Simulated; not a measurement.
`[SiH3]CC1[SiH2][SiH2]1` + `[NH2][SbH][OH]` → `[OH][SbH][NH][SiH3]` + `CC1[SiH2][SiH2]1`  (ligand exchange at the Si–C bond)

Calculated with an electronic-structure code (gas phase, PBE0-D4/def2-TZVP geometries, no zero-point term in ΔE). CCSD(T)/CBS is the MP2 limit (def2-TZVPP, def2-QZVPP) plus CCSD(T) − MP2 in def2-TZVPP, frozen cores. def2 core potentials past Kr. For Sb outer-core shells are correlated without core-valence functions, which leaves a few kJ/mol of doubt a bond. One conformer a species, not always the lowest.

| species | CCSD(T)/CBS(def2) energy (Eh) |
| --- | --- |
| `[SiH3]CC1[SiH2][SiH2]1` | -949.30554 |
| `[NH2][SbH][OH]` | -372.30892 |
| `[OH][SbH][NH][SiH3]` | -662.61267 |
| `CC1[SiH2][SiH2]1` | -659.02773 |

Q: Work out ΔE.

A: ΔE = (-662.61267) + (-659.02773) − (-949.30554) − (-372.30892) = -0.02594 Eh = -16.3 kcal/mol.

Largest T1 diagnostic among the species: 0.014.

In def2-TZVPP, CCSD(T) changes the Hartree–Fock value by +2.6 kcal/mol (the triples alone add +0.3 kcal/mol) and MP2 changes it by +2.1 kcal/mol. From PBE to PBE0 (25 % exact exchange), in def2-TZVPP and without D4, ΔE moves by −0.7 kcal/mol.

Wall times of runs on species here (7 to 15 atoms): PBE0-D4/def2-TZVPP single point (4 runs), 2.4 to 4.9 s each on 2 to 4 threads, plus one NVIDIA H100 GPU for one of the runs; PBE0-D4/def2-TZVP vibrational analysis, 80 s on 2 threads. They ran on various AMD EPYC and Arm Neoverse processors. The hosts and some GPUs were shared, and the program was a development build.
